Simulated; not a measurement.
Cu(IH)(SiH3) (C₃H₇CuN₂Si), 14 atoms. Hardware: 4 threads of Arm Neoverse N1 on a shared host.

Correlated methods freeze 19 core orbitals.

Problem. How many basis functions does each of these runs have, and roughly what does it cost? B2PLYP/def2-TZVP, charge 0 singlet, energy, from earlier orbitals; PBE-D4/def2-SVP, charge 0 singlet, energy, from earlier orbitals; MP2/def2-TZVP, charge 0 singlet, energy, from earlier orbitals; BLYP-D4/def2-TZVP, charge 0 singlet, energy, from earlier orbitals; r2SCAN-D4/def2-TZVP, charge 0 singlet, energy, from earlier orbitals; ωB97M-V/def2-TZVP, charge 0 singlet, energy, from earlier orbitals; PBE0-D4/def2-SVP, charge 0 singlet, energy, from earlier orbitals; PBE-D4/def2-TZVP, charge 0 singlet, energy and forces, from earlier orbitals; r2SCAN-D4/def2-SVP, charge 0 singlet, relaxation, 5 steps; PBE0-D4/def2-TZVP, charge 0 singlet, energy, from earlier orbitals; CCSD(T)/def2-SVP, charge 0 singlet, energy, from earlier orbitals; PBE0-D4/def2-SVP, charge 0 singlet, energy with a search over starts.

Solution. Other jobs shared the machine, so times can vary by a factor of up to 3. A dash marks memory too small to be measured apart from the calling script's.

| run | functions | fitting or Cholesky vectors | wall time | peak host memory (GiB) |
| --- | --- | --- | --- | --- |
| PBE-D4/def2-SVP, charge 0 singlet, energy, from earlier orbitals | 154 | 1804 | 3.5 s | – |
| PBE0-D4/def2-SVP, charge 0 singlet, energy, from earlier orbitals | 154 | 1602 | 4.5 s | – |
| BLYP-D4/def2-TZVP, charge 0 singlet, energy, from earlier orbitals | 279 | 1863 | 7 s | – |
| PBE0-D4/def2-SVP, charge 0 singlet, energy with a search over starts | 154 | 1602 | 7 s | – |
| PBE-D4/def2-TZVP, charge 0 singlet, energy and forces, from earlier orbitals | 279 | 1863 | 8 s | – |
| PBE0-D4/def2-TZVP, charge 0 singlet, energy, from earlier orbitals | 279 | 1968 | 12 s | 1.1 |
| MP2/def2-TZVP, charge 0 singlet, energy, from earlier orbitals | 279 | 2040 | 12 s | 0.89 |
| r2SCAN-D4/def2-TZVP, charge 0 singlet, energy, from earlier orbitals | 279 | 1863 | 14 s | – |
| B2PLYP/def2-TZVP, charge 0 singlet, energy, from earlier orbitals | 279 | 2040 | 19 s | 0.95 |
| r2SCAN-D4/def2-SVP, charge 0 singlet, relaxation, 5 steps | 154 | 1804 | 26 s | – |
| ωB97M-V/def2-TZVP, charge 0 singlet, energy, from earlier orbitals | 279 | 1941 | 31 s | 1.4 |
| CCSD(T)/def2-SVP, charge 0 singlet, energy, from earlier orbitals | 154 | 1602 | 70 s | 1.4 |
